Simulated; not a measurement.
The numbers below are computed, except where a source is named.
Al3+, configuration [He] 2s2 2p5.75 3d0.25 (fractional occupations, a model configuration). Code: a radial shooting solver on a logarithmic mesh with Libxc functionals. Model: non-relativistic Kohn-Sham, revTPSS, spin-unpolarised, spherical densities, point nucleus; meta-GGA in the generalised Kohn-Sham scheme.

Normalised radial functions P(r) = r R(r), r in bohr:

```
   r/bohr * 2p, o 3s, + 3d (the largest magnitude, 1.25, reaches the edge; | marks zero, & curves that meet)
 0.004936                             &o
 0.006326                             &o
 0.008106                             &o
  0.01039                             & o
  0.01331                             & o
  0.01706                             & o
  0.02186                             +* o
  0.02801                             +* o
   0.0359                             + * o
    0.046                             + * o
  0.05895                             +   &
  0.07554                             +   o*
   0.0968                             +   o   *
    0.124                             + o        *
    0.159                             &              *
   0.2037                           o +                  *
    0.261                        o    |+                     *
   0.3345                     o       |+                        *
   0.4286                     o       | +                        *
   0.5493                      o      |  +                      *
   0.7039                           o |   +                 *
    0.902                             |   o +         *
    1.156                             |       + *o
    1.481                             |    *     +    o
    1.898                             | *          +   o
    2.432                             |*           +o
    3.117                             *        o  +
    3.994                             *   o    +
    5.119                             *o   +
    6.559                             & +
    8.405                             &
```

2p: eigenvalue -109.87 eV, 0 radial nodes, <r> = 0.590 bohr, 90 % of the charge inside 0.992 bohr. 3s (empty): eigenvalue -34.133 eV, 2 radial nodes at r = 0.161, 0.776 bohr, <r> = 2.04 bohr, 90 % of the charge inside 3.02 bohr. 3d: eigenvalue -17.802 eV, 0 radial nodes, <r> = 2.78 bohr, 90 % of the charge inside 4.27 bohr.

The run behind this took 0.1 s of wall time on one thread of Arm Neoverse N1. The host was shared with other jobs.
